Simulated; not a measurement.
Consider the substitution at a C–C bond: `CC(C)(N)CN` + `OB(F)F` → `COB(F)F` + `CC(N)CN`.

Computed with an electronic-structure code on PBE0-D4/def2-TZVP structures; ΔE is electronic, products minus reactants. CBS: MP2 limit from def2 TZ/QZ plus the TZ coupled-cluster correction, frozen cores. This one scheme is used for every species. Functionals use def2-TZVPP. Each species was taken in one conformer, which may not be the lowest.

(1) Is it downhill or uphill in electronic energy at CCSD(T)/CBS, and by how much? (Best estimate.)

(2) What do these levels give: LDA (SPW92), r2SCAN-D4, PBE0-D4, ωB97X-V, BLYP, r2SCAN, MP2/def2-TZVPP, SCS-MP2/def2-TZVPP, CCSD/def2-TZVPP, MP2/def2-QZVPP, SCS-MP2/def2-QZVPP, MP2/CBS(def2)? (Best estimate.)

Largest T1 diagnostic among the species: 0.012.

Answers

(1) The program gave: Uphill: ΔE = +68.7 kJ/mol.

(2) The program gave: LDA (SPW92) 68.0, r2SCAN-D4 64.0, PBE0-D4 63.4, ωB97X-V 60.7, BLYP 44.6, r2SCAN 62.5, MP2/def2-TZVPP 75.7, SCS-MP2/def2-TZVPP 66.7, CCSD/def2-TZVPP 64.9, MP2/def2-QZVPP 76.1, SCS-MP2/def2-QZVPP 67.1, MP2/CBS(def2) 76.7 kJ/mol.

Leaving LDA and LC-ωPBE aside and taking each functional with its dispersion term where it has one, the values, not all of them listed here, spread over 12.7 kJ/mol, from BLYP-D4 to PBE-QIDH. LDA lies +11.7 kJ/mol from PBE without D4. From BLYP to BHLYP (50 % exact exchange), in def2-TZVPP and without D4, ΔE moves by +6.5 kJ/mol.

Wall-clock times of runs on species here (5 to 18 atoms): BLYP-D4/def2-TZVPP single point (4 runs), 0.7 to 20 s each on 2 to 4 threads, plus one NVIDIA H100 GPU for one of the runs; PBE0-D4/def2-TZVP vibrational analysis (3 runs), 20 s to 2 min each on 2 to 4 threads. They ran on various AMD EPYC and Intel Xeon processors (where recorded). Some hosts and some GPUs were shared, and the program was a development build.
